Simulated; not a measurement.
The numbers below are computed, except where a source is named.
Q: Isoelectronic series with 17 electrons, all held in the configuration [Ne] 3s2 3p5, which need not be the ground one along the series. Code: a radial shooting solver on a logarithmic mesh with Libxc functionals. Model: scalar-relativistic Kohn-Sham, r2SCAN, spin-polarised, spherical densities, finite nucleus; open shells are filled with parallel spins first (spin-orbit coupling, left out, can overturn this in heavy ions); meta-GGA in the generalised Kohn-Sham scheme; Fermi nuclear charge, rms radius of each element as measured or else 0.836 A^(1/3) + 0.57 fm. Total energies (hartree) and mean radii <r> (bohr):

ion    E (hartree)  3p down   3p up  3s down   3s up
Tl64+  -15599.0745   0.1649  0.1648   0.1662  0.1661
Bi66+  -16490.0687   0.1600  0.1599   0.1608  0.1607
At68+  -17413.3668   0.1554  0.1553   0.1557  0.1556
Fr70+  -18369.6054   0.1510  0.1509   0.1508  0.1507
Ac72+  -19360.7369   0.1468  0.1467   0.1461  0.1460
Pa74+  -20387.3839   0.1428  0.1427   0.1416  0.1415
Np76+  -21450.9670   0.1389  0.1389   0.1373  0.1372
Am78+  -22552.3063   0.1353  0.1352   0.1331  0.1331
Bk80+  -23695.1319   0.1318  0.1317   0.1291  0.1291
Es82+  -24879.0082   0.1284  0.1284   0.1252  0.1252
Md84+  -26106.4919   0.1252  0.1252   0.1215  0.1214
Db88+  -28701.1676   0.1192  0.1191   0.1143  0.1143
Bh90+  -30073.4899   0.1163  0.1163   0.1109  0.1109
Mt92+  -31498.6292   0.1136  0.1135   0.1076  0.1075

Estimate the row of Lr86+.

A: E (hartree) -27379.5490; 3p down 0.1221; 3p up 0.1221; 3s down 0.1178; 3s up 0.1178.

Run times: 15 timed runs behind this took 0.07 to 0.08 s of wall time each (median 0.07 s), on one thread (processor not recorded).
